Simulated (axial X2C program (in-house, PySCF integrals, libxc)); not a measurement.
# Testing model relations on LvS⁻

A bond curve at the PBE0 level, two-component, was computed with an in-house all-electron X2C program for linear molecules (integrals from PySCF) (basis Lv dyall-acv3z [15s17p12d9f1g], S dyall-av3z [9s8p3d2f] (cores contracted in-house)) for the state Ω = 3/2 (⟨Sz⟩ = 0.54, ⟨Lz⟩ = 0.96 at PBE0). Its fit gives Re = 2.6571 Å, ωe = 287.5 cm⁻¹, ωexe = 0.885 cm⁻¹ and αe = 3.318e-04 cm⁻¹; the masses are 293.0000 and 31.9721 u. Two-component means X2C with spin–orbit coupling and atomic mean-field Coulomb and Gaunt terms.

Question: Find the reduced mass, Be and the force constant.

Answer: From the PBE0 values: μ = 28.8266 u. Be = 16.8576/(μ Re²) = 0.08283 cm⁻¹. k = 5.8918×10⁻⁷ μ ωe² = 1.4 mdyn/Å.

Question: Where do the fundamental and the first overtone lie?

Answer: ν(1←0) = ωe − 2ωexe = 285.7 cm⁻¹; ν(2←0) = 2ωe − 6ωexe = 569.7 cm⁻¹.

Question: Estimate the centrifugal constant by the Kratzer relation.

Answer: D = 4Be³/ωe² = 2.75e-08 cm⁻¹.

Question: Estimate De from a Morse curve and compare with the computed well depth of 1.942 eV to Lv + S-.

Answer: De(Morse) = ωe²/(4ωexe) = 2.895 eV against 1.942 eV computed, a ratio of 1.49. The extrapolation overshoots: the well softens faster than a Morse curve, or the lowest atomic limit lies below the one to which the curve heads.

Question: A Morse curve ties αe to the other constants (Pekeris). How well does that hold?

Answer: αe(Morse) = 6Be²/ωe × (√(ωexe/Be) − 1) = 3.248e-04 cm⁻¹; the PBE0 curve gives 3.318e-04 cm⁻¹, a ratio of 0.98.

Occupations by symmetry block were frozen at the best pattern of an incomplete PBE0 search. Dissociation energies refer to the lowest single-determinant-based atoms at the same level and basis. Density functionals use the spin component along the axis (collinear). A 2c atom that is not at its ground J level misses part of its spin–orbit lowering, and De is too large by that part (0.04 eV or less for light atoms). This holds for PBE0. Without a current term, density functionals place determinants with orbital angular momentum somewhat too high. The highest occupied level of some functionals is positive through self-interaction error; at Hartree–Fock it is bound.

The calculation behind this (2 atoms in its input) needed 36 s of wall time on one thread of Arm Neoverse V1. The host was shared with other jobs, which can slow a run.
